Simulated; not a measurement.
Reactions of CH6ClO2ScSi (`C[O][Sc]([Cl])[O][SiH3]`).

Isolated molecules relaxed with PBE0-D4/def2-TZVP; ΔE leaves out vibrations. CCSD(T)/CBS is the MP2 limit (def2-TZVPP, def2-QZVPP) plus CCSD(T) − MP2 in def2-TZVPP, frozen cores. This one scheme is used for every species. Functionals use def2-TZVPP. def2 core potentials past Kr. For Sc, Sn outer-core shells are correlated without core-valence functions, which leaves a few kJ/mol of doubt a bond. Scalar relativity is left out up to krypton. One conformer a species, not always the lowest.

```json
{"reaction": "`C[O][Sc]([Cl])[O][SiH3]` + `NB(S)Cl` → `C[O][Sc]([Cl])[Cl]` + `NB(S)O[SiH3]`", "r2SCAN-D4 (kJ/mol)": "-53", "ωB97X-V (kJ/mol)": "-51"}
{"reaction": "`C[O][Sc]([Cl])[O][SiH3]` + `OCS` → `[SiH3]OCS` + `C[O][Sc]([OH])[Cl]`", "r2SCAN-D4 (kJ/mol)": "21", "ωB97X-V (kJ/mol)": "20"}
{"reaction": "`C[O][Sc]([Cl])[O][SiH3]` + `N=CF` → `F/C=N/[SiH3]` + `C[O][Sc]([OH])[Cl]`", "r2SCAN-D4 (kJ/mol)": "60", "ωB97X-V (kJ/mol)": "61"}
{"reaction": "`C[O][Sc]([Cl])[O][SiH3]` + `N[SiH2]S` → `[SiH3]N[SiH2]S` + `C[O][Sc]([OH])[Cl]`", "r2SCAN-D4 (kJ/mol)": "53", "ωB97X-V (kJ/mol)": "51"}
{"reaction": "`C[O][Sc]([Cl])[O][SiH3]` + `CB(C)C` → `CB(C)C[SiH3]` + `C[O][Sc]([OH])[Cl]`", "r2SCAN-D4 (kJ/mol)": "96", "ωB97X-V (kJ/mol)": "96"}
{"reaction": "`C[O][Sc]([Cl])[O][SiH3]` + `O[Si](O)(F)[SiH2]F` → `[F][Sc]([Cl])[O][SiH3]` + `CO[SiH2][Si](O)(O)F`", "r2SCAN-D4 (kJ/mol)": "-6", "ωB97X-V (kJ/mol)": "-8"}
{"reaction": "`C[O][Sc]([Cl])[O][SiH3]` + `OC(O)[SiH3]` → `OC([SiH3])O[SiH3]` + `C[O][Sc]([OH])[Cl]`", "r2SCAN-D4 (kJ/mol)": "26", "ωB97X-V (kJ/mol)": "24"}
{"reaction": "`C[O][Sc]([Cl])[O][SiH3]` → `C[O][Sc]([OH])[Cl]` + `[SiH2]`", "r2SCAN-D4 (kJ/mol)": "364", "ωB97X-V (kJ/mol)": "354"}
{"reaction": "`C[O][Sc]([Cl])[O][SiH3]` + `C[O][SnH]([CH3])[NH2]` → `[CH3][Sc]([Cl])[O][SiH3]` + `C[O][SnH]([NH2])[O]C`", "r2SCAN-D4 (kJ/mol)": "169", "ωB97X-V (kJ/mol)": "167"}
{"reaction": "`C[O][Sc]([Cl])[O][SiH3]` + H₂O → `C[O][Sc]([OH])[Cl]` + silanol", "r2SCAN-D4 (kJ/mol)": "24", "ωB97X-V (kJ/mol)": "23"}
```

(1) Give the CCSD(T)/CBS values in the same order. (Best estimate.)

Largest T1 diagnostic: 0.015, for `C[O][Sc]([OH])[Cl]`.

Results:

(1) The calculation gave: -47, 25, 66, 54, 99, 3, 29, 348, 167, 31 kJ/mol.

Wall times of runs on species here (3 to 16 atoms): PBE0-D4/def2-TZVPP single point (24 runs), 0.2 to 13 s each on 2 to 4 threads, plus one NVIDIA H100 GPU for 5 of the runs; wB97X-V/def2-TZVPP single point (24 runs), 0.5 to 14 s each on 2 to 4 threads, plus one NVIDIA H100 GPU for 5 of the runs; CCSD(T)/def2-TZVPP single point (24 runs), 0.3 s to 19 min each on 2 to 4 threads, plus one NVIDIA H100 GPU for 8 of the runs; PBE0-D4/def2-TZVP vibrational analysis (19 runs), 0.8 s to 4.9 min each on 2 to 4 threads, plus one NVIDIA H100 GPU for 4 of the runs. They ran on various AMD EPYC, Arm Neoverse and Intel Xeon processors (where recorded). Some hosts and some GPUs were shared with other jobs. The program was a development build.
